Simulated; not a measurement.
A nudged elastic band was laid between two geometries of AlClF$_{2}$H$_{2}$ (6 atoms, charge 0, multiplicity 1).

Theory: RKS B3LYP-D4/def2-SVP.

```
movable images  : 5
climbing image  : yes
spring          : 5.0 eV/Å²
optimiser       : quadratic models (default)
start path      : through a guess of the saddle point
force threshold : 0.05 eV/Å
iteration limit : 60
end points      : relaxed
```

First end point:

```xyz
6
Properties=species:S:1:pos:R:3
Al 0.002 0.144 0.050
H -0.004 0.758 1.494
F 1.415 0.087 -0.828
F -1.419 0.009 -0.807
Cl 0.077 -2.357 0.903
H 0.077 -2.022 2.155
```

Last end point:

```xyz
6
Properties=species:S:1:pos:R:3
Al 0.024 -0.672 -0.179
H 0.005 0.264 1.866
F 1.421 0.148 -0.505
F -1.419 0.077 -0.479
Cl 0.080 -2.715 0.229
H 0.038 -0.483 2.036
```

Problem. Which bonds break or form, and what moves?

Solution. Bonds broken: Al1–H2, Cl5–H6. Bonds formed: Al1–Cl5, H2–H6. AlClF2H2 becomes AlClF2 + H2.

Problem. What energy profile does the band end with?

Solution. The forces met the threshold. The highest image is number 3 of 0 to 6, 0.31 eV above the first end and 1.39 eV above the last; the last end lies 1.08 eV below the first. A vibrational analysis at the climbing image gives one clearly imaginary mode, 724i cm⁻¹: a first-order saddle point. The orbitals stay closed-shell, which can raise the energy where a bond breaks towards radicals; this wasn't checked here.

```json
{"image": "0", "path coordinate (Å)": "0.00", "energy (eV)": "0.00", "Al1–H2 (Å)": "1.57", "Cl5–H6 (Å)": "1.30", "Al1–Cl5 (Å)": "2.64"}
{"image": "1", "path coordinate (Å)": "0.41", "energy (eV)": "0.04", "Al1–H2 (Å)": "1.57", "Cl5–H6 (Å)": "1.30", "Al1–Cl5 (Å)": "2.61"}
{"image": "2", "path coordinate (Å)": "0.83", "energy (eV)": "0.16", "Al1–H2 (Å)": "1.59", "Cl5–H6 (Å)": "1.32", "Al1–Cl5 (Å)": "2.56"}
{"image": "3", "path coordinate (Å)": "1.24", "energy (eV)": "0.31", "Al1–H2 (Å)": "1.65", "Cl5–H6 (Å)": "1.45", "Al1–Cl5 (Å)": "2.39"}
{"image": "4", "path coordinate (Å)": "1.70", "energy (eV)": "-0.36", "Al1–H2 (Å)": "1.84", "Cl5–H6 (Å)": "1.87", "Al1–Cl5 (Å)": "2.20"}
{"image": "5", "path coordinate (Å)": "2.15", "energy (eV)": "-0.97", "Al1–H2 (Å)": "2.09", "Cl5–H6 (Å)": "2.36", "Al1–Cl5 (Å)": "2.10"}
{"image": "6", "path coordinate (Å)": "2.61", "energy (eV)": "-1.08", "Al1–H2 (Å)": "2.25", "Cl5–H6 (Å)": "2.87", "Al1–Cl5 (Å)": "2.08"}
```

Problem. What is the geometry of the highest image?

Solution. 
```xyz
6
Properties=species:S:1:pos:R:3
Al 0.011 -0.165 0.059
H 0.016 0.122 1.681
F 1.439 0.139 -0.725
F -1.443 0.064 -0.702
Cl 0.076 -2.383 0.939
H 0.050 -1.158 1.715
```

Problem. What are the harmonic wavenumbers there?

Solution. 724i, 131, 190, 272, 452, 513, 777, 933, 990, 1050, 1508, 1857 cm⁻¹.

The band took 18 iterations and about 3 core-minutes.

Time of the run: 3 min on 1 thread of Arm Neoverse V2 (shared host), peak memory 0.14 GiB.
